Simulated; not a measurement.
One change: `[TeH]C1O[SiH2]1` becomes `[AlH2][CH]1O[SiH2]1`.

PBE0-D4/def2-TZVP geometries, multiplicity 1.

Elements past krypton have def2 core potentials.

| property | `[TeH]C1O[SiH2]1` |
| --- | --- |
| HOMO energy (PBE0/def2-TZVPP) / eV | -6.27 |
| HOMO energy (B3LYP/def2-TZVPP) / eV | -6.06 |
| HOMO energy (PBE/def2-TZVPP) / eV | -5.26 |
| LUMO energy (PBE0/def2-TZVPP) / eV | -1.20 |
| HOMO–LUMO gap (PBE0/def2-TZVPP) / eV | 5.07 |
| HOMO–LUMO gap (B3LYP/def2-TZVPP) / eV | 4.65 |

Q: What does the change do to each property? (Best estimate.)

A: Computed: 
| property | `[AlH2][CH]1O[SiH2]1` | shift |
| --- | --- | --- |
| HOMO energy (PBE0/def2-TZVPP) / eV | -7.27 | -1.00 |
| HOMO energy (B3LYP/def2-TZVPP) / eV | -7.04 | -0.98 |
| HOMO energy (PBE/def2-TZVPP) / eV | -6.01 | -0.75 |
| LUMO energy (PBE0/def2-TZVPP) / eV | -1.41 | -0.21 |
| HOMO–LUMO gap (PBE0/def2-TZVPP) / eV | 5.86 | 0.79 |
| HOMO–LUMO gap (B3LYP/def2-TZVPP) / eV | 5.42 | 0.77 |

With PBE0 the HOMO falls by 1.00 eV and the LUMO falls by 0.21 eV, so the gap widens by about 0.79 eV. PBE moves the HOMO by -0.75 eV and ωB97M-V by -1.10 eV.

B3LYP here is the variant with VWN-RPA as its local correlation; programs differ in this.

Spin–orbit coupling is left out; it splits and shifts lone-pair levels of the heavy atoms by tenths of an eV.

Positive LUMOs are unbound, so they and the gaps depend on the basis.

Wall times of runs on species here (8 to 9 atoms): PBE0-D4/def2-TZVPP single point (2 runs), 2.5 to 3.8 s each on 2 to 4 threads; wB97M-V/def2-TZVPP single point (2 runs), 10 to 15 s each on 2 to 4 threads; PBE0-D4/def2-TZVP relaxation (2 runs), 36 to 43 s each on 2 to 4 threads; PBE0-D4/def2-TZVP vibrational analysis, 2.5 min on 2 threads. The processor was Arm Neoverse V1. The hosts were shared, so the times are rough. The program was a development build.
